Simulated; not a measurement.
The numbers below are computed, except where a source is named.
Species: Ar II. Configuration: [Ne] 3s2 3p5 (the NIST ground configuration). Code: a radial shooting solver on a logarithmic mesh with Libxc functionals. Model: scalar-relativistic Kohn-Sham, r2SCAN, spin-polarised, spherical densities, finite nucleus; open shells are filled with parallel spins first; meta-GGA in the generalised Kohn-Sham scheme; Fermi nuclear charge, rms radius 3.4274 fm.

Normalised radial functions P(r) = r R(r), r in bohr:

r          2p up    3p up
0.008234  0.0121   0.0038
0.009284  0.0152   0.0047
0.01047   0.0191   0.0059
0.0118    0.0239   0.0074
0.01331   0.0299   0.0093
0.015     0.0373   0.0116
0.01692   0.0466   0.0144
0.01907   0.0579   0.0180
0.0215    0.0720   0.0223
0.02425   0.0891   0.0276
0.02734   0.1101   0.0341
0.03082   0.1355   0.0420
0.03475   0.1662   0.0514
0.03918   0.2031   0.0628
0.04418   0.2470   0.0763
0.04981   0.2988   0.0922
0.05616   0.3594   0.1108
0.06332   0.4295   0.1322
0.0714    0.5097   0.1565
0.0805    0.5999   0.1837
0.09076   0.7000   0.2135
0.1023    0.8089   0.2454
0.1154    0.9250   0.2788
0.1301    1.0456   0.3124
0.1467    1.1666   0.3445
0.1654    1.2830   0.3728
0.1865    1.3888   0.3948
0.2102    1.4775   0.4076
0.237     1.5418   0.4077
0.2673    1.5750   0.3917
0.3013    1.5716   0.3567
0.3398    1.5285   0.3003
0.3831    1.4454   0.2214
0.4319    1.3251   0.1206
0.487     1.1741   0.0003
0.5491    1.0017  -0.1351
0.6191    0.8199  -0.2807
0.698     0.6409  -0.4287
0.787     0.4763  -0.5688
0.8874    0.3357  -0.6905
1         0.2253  -0.7848
1.128     0.1416  -0.8430
1.272     0.0826  -0.8606
1.434     0.0443  -0.8379
1.617     0.0217  -0.7790
1.823     0.0097  -0.6916
2.055     0.0038  -0.5856
2.318     0.0014  -0.4717
2.613     0.0004  -0.3601
2.946     0.0001  -0.2593
3.322     0.0000  -0.1753
3.745     0.0000  -0.1106
4.223     0.0000  -0.0647
4.761     0.0000  -0.0348
5.368     0.0000  -0.0171

2p up: eigenvalue -247.40 eV, 0 radial nodes, <r> = 0.376 bohr, 90 % of the charge inside 0.622 bohr. 3p up: eigenvalue -23.199 eV, 1 radial node at r = 0.487 bohr, <r> = 1.54 bohr, 90 % of the charge inside 2.39 bohr.

The run behind this took 0.15 s of wall time on one thread (processor not recorded).
